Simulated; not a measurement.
Born–Oppenheimer molecular dynamics of CH9NOSi (13 atoms, charge 0, multiplicity 1). It starts at the highest image of a converged band. Of that band: Neighbouring images differ by up to 2.6 eV, so the band resolves the path poorly. A vibrational analysis at the climbing image gives one clearly imaginary mode, 1059i cm⁻¹: a first-order saddle point.

Theory: RKS BLYP/def2-SVP.

| Quantity | Value |
| --- | --- |
| ensemble | NVE (velocity Verlet) |
| time step | 0.5 fs |
| steps asked | 200 |
| starting velocities drawn for | 300 K |
| seed | 2522 |

First frame:

```xyz
13
Properties=species:S:1:pos:R:3
Si 0.266 0.858 0.016
N -1.072 -0.276 0.854
H 1.603 0.719 0.658
H -0.104 1.105 -1.418
O -0.131 2.369 0.736
H -0.461 -1.015 0.174
C 0.768 -1.322 -0.788
H -2.066 -0.088 0.651
H -0.958 -0.407 1.870
H -0.837 2.874 0.292
H 1.320 -2.030 -0.127
H 1.538 -0.856 -1.442
H 0.134 -1.930 -1.477
```

(1) What does the run give?

(2) What happens to the structure?

(3) How do temperature and energy run in time?

## Answers

(1) All steps were run.

* steps done: 200
* time covered: 100 fs
* mean temperature over the second half: 1662 K
* spread of the potential energy over the second half: 10.4 meV per atom
* mean potential energy of the second half above the start: -148.9 meV per atom

The conserved energy stayed within 0.56 meV per atom of its start (net change 0.042 meV per atom), so the integration is sound. The kinetic energy rose, since the run started high on the potential surface and went downhill. It ends in pieces (CH4 + H5NOSi), so much of that is their flight and rotation, not heat. A run of 0.1 ps of so small a system gives no equilibrium averages. The orbitals stay closed-shell, which can raise the energy where a bond breaks towards radicals; this wasn't checked here.

(2) Between its relaxed ends the band would form Si1–C7, N2–H6 and break Si1–N2, H6–C7. These pairs go: Si1–C7 2.38 → 5.78 Å, N2–H6 1.18 → 6.27 Å, Si1–N2 1.94 → 1.77 Å, H6–C7 1.59 → 1.24 Å. In the last frame they stand as before the step (other bonds may differ from the relaxed reactants and products). It ends as CH4 + H5NOSi. Pairs count as bonded within 1.25 times the sum of covalent radii (0.12 Å more for H–H). Another seed would give other details.

(3) 
| time (fs) | T (K) | potential energy less start (eV) | conserved less start (meV/atom) |
| --- | --- | --- | --- |
| 0 | 300 | 0.000 | 0.00 |
| 8 | 111 | 0.271 | 0.15 |
| 16 | 115 | 0.266 | 0.18 |
| 24 | 604 | -0.432 | 0.01 |
| 32 | 672 | -0.526 | 0.23 |
| 40 | 1443 | -1.631 | -0.52 |
| 48 | 1657 | -1.936 | -0.47 |
| 56 | 1577 | -1.813 | 0.26 |
| 64 | 1775 | -2.099 | -0.11 |
| 72 | 1624 | -1.882 | 0.05 |
| 80 | 1668 | -1.944 | 0.09 |
| 88 | 1561 | -1.792 | 0.04 |
| 96 | 1588 | -1.829 | 0.21 |

The run took 3.9 min on 2 threads of Intel(R) Xeon(R) Platinum 8488C (Sapphire Rapids), with other jobs on the host, peak memory 0.15 GiB.
